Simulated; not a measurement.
def2 core potentials replace the inner electrons of In.

# In7P7H20 nanodot (charge 0, multiplicity 1)

Method: the program with PBE0-D3(BJ)/def2-SVP // PBE-D3(BJ)/def2-SVP.

The HOMO is -6.62 eV and the dipole moment is 11.55 D. The LUMO comes out as -1.44 eV and the HOMO–LUMO gap is 5.18 eV. The vertical ionisation energy (Delta-SCF) is 7.85 eV, the total energy is -101526.56 eV and the cost is very roughly 2.3 core-hours.

Bonds (Å): P1–In2 2.553, P1–In3 2.554, P1–In7 2.693, P1–H15 1.434, In2–P4 2.554, In2–P11 2.701, In2–H16 1.737, In3–P5 2.553, In3–P12 2.701, In3–H17 1.737, P4–In6 2.553, P4–In9 2.693, P4–H18 1.434, P5–In6 2.554, P5–In10 2.694, P5–H19 1.434, In6–P14 2.701, In6–H20 1.737, In7–P8 2.608, In7–H21 1.743, In7–H22 1.743, P8–In9 2.608, P8–In10 2.608, P8–H23 1.437, In9–H24 1.743, In9–H25 1.743, In10–H26 1.743, In10–H27 1.743, P11–In13 2.594, P11–H28 1.433, P11–H29 1.433, P12–In13 2.594, P12–H30 1.433, P12–H31 1.433, In13–P14 2.593, In13–H32 1.732, P14–H33 1.433, P14–H34 1.433. Angles (°): In2–P1–In3 117.2, In2–P1–In7 110.3, In2–P1–H15 104.6, In3–P1–In7 111.0, In3–P1–H15 104.6, In7–P1–H15 108.4, P1–In2–P4 103.5, P1–In2–P11 105.6, P1–In2–H16 119.4, P4–In2–P11 104.5, P4–In2–H16 119.5, P11–In2–H16 102.6, P1–In3–P5 103.5, P1–In3–P12 104.6, P1–In3–H17 119.5, P5–In3–P12 105.5, P5–In3–H17 119.4, P12–In3–H17 102.5, In2–P4–In6 117.2, In2–P4–In9 111.3, In2–P4–H18 104.6, In6–P4–In9 110.1, In6–P4–H18 104.5, In9–P4–H18 108.5, In3–P5–In6 117.2, In3–P5–In10 110.6, In3–P5–H19 104.6, In6–P5–In10 110.9, In6–P5–H19 104.5, In10–P5–H19 108.5, P4–In6–P5 103.6, P4–In6–P14 105.6, P4–In6–H20 119.4, P5–In6–P14 104.5, P5–In6–H20 119.5, P14–In6–H20 102.5, P1–In7–P8 94.5, P1–In7–H21 103.8, P1–In7–H22 103.5, P8–In7–H21 110.7, P8–In7–H22 110.7, H21–In7–H22 127.6, In7–P8–In9 117.3, In7–P8–In10 117.3, In7–P8–H23 99.8, In9–P8–In10 116.9, In9–P8–H23 99.8, In10–P8–H23 99.8, P4–In9–P8 94.4, P4–In9–H24 103.4, P4–In9–H25 103.9, P8–In9–H24 110.6, P8–In9–H25 110.9, H24–In9–H25 127.6, P5–In10–P8 94.4, P5–In10–H26 103.6, P5–In10–H27 103.6, P8–In10–H26 110.7, P8–In10–H27 110.8, H26–In10–H27 127.6, In2–P11–In13 126.1, In2–P11–H28 110.0, In2–P11–H29 109.3, In13–P11–H28 105.5, In13–P11–H29 105.2, H28–P11–H29 96.6, In3–P12–In13 126.1, In3–P12–H30 109.3, In3–P12–H31 109.9, In13–P12–H30 105.3, In13–P12–H31 105.5, H30–P12–H31 96.6, P11–In13–P12 96.9, P11–In13–P14 96.9, P11–In13–H32 120.2, P12–In13–P14 96.8, P12–In13–H32 120.2, P14–In13–H32 120.3, In6–P14–In13 126.1, In6–P14–H33 110.0, In6–P14–H34 109.3, In13–P14–H33 105.6, In13–P14–H34 105.2, H33–P14–H34 96.6.
